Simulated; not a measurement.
Q: These are the eigenvalues of the occupied orbitals of an atom or ion with whole-number occupations (hartree). Method: scalar-relativistic Kohn-Sham, PBE, spin-unpolarised, spherical densities, point nucleus; computed with a radial shooting solver on a logarithmic mesh with Libxc functionals.

| orbital | eigenvalue |
|---|---|
| 1s | -4172.243 |
| 2s | -791.0541 |
| 2p | -662.1178 |
| 3s | -211.7301 |
| 3p | -175.8426 |
| 3d | -144.3448 |
| 4s | -65.99876 |
| 4p | -54.22780 |
| 4d | -42.25755 |
| 4f | -29.52519 |
| 5s | -26.57666 |
| 5p | -22.64296 |
| 5d | -18.32820 |

Which element is it, and in what charge state? The configuration may be excited.

A: Z = 91, protactinium, charge +21: Pa21+ in [Xe] 4f14 5d2. The list shows which subshells hold electrons but not how many an open one holds; the 1s level, -4172.2 hartree, gives Z - s = 91.3 by -(Z - s)^2/2, which with screening and relativity narrows Z to a few neighbours, and the depths of the outer levels then fix element, charge and occupations together.

Time and hardware: the run behind this needed 0.17 s of wall time on one thread (processor not recorded).
